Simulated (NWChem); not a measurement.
```csv
,SMILES,formula,geometry optimised at
A,[F][Sn][SiH3],"SnSiH3F, singlet",PBE0/def2-SVP
B,[SH][GeH],"GeH2S, singlet",PBE0/def2-SVP
C,[SH][Ge][Cl],"GeHSCl, singlet",PBE0/def2-SVP
D,[SiH3][Sn][Br],"SnSiH3Br, singlet",PBE0/def2-SVP
```

Q: Rank by static isotropic polarisability, lowest first, as NWChem gives it at PBE0/def2-SVPD; def2 core potentials past Kr. Flexible species stand in one conformer each, which need not be the lowest.

A: B (58.5 bohr³), C (70.3 bohr³), A (78.6 bohr³), D (103.3 bohr³)
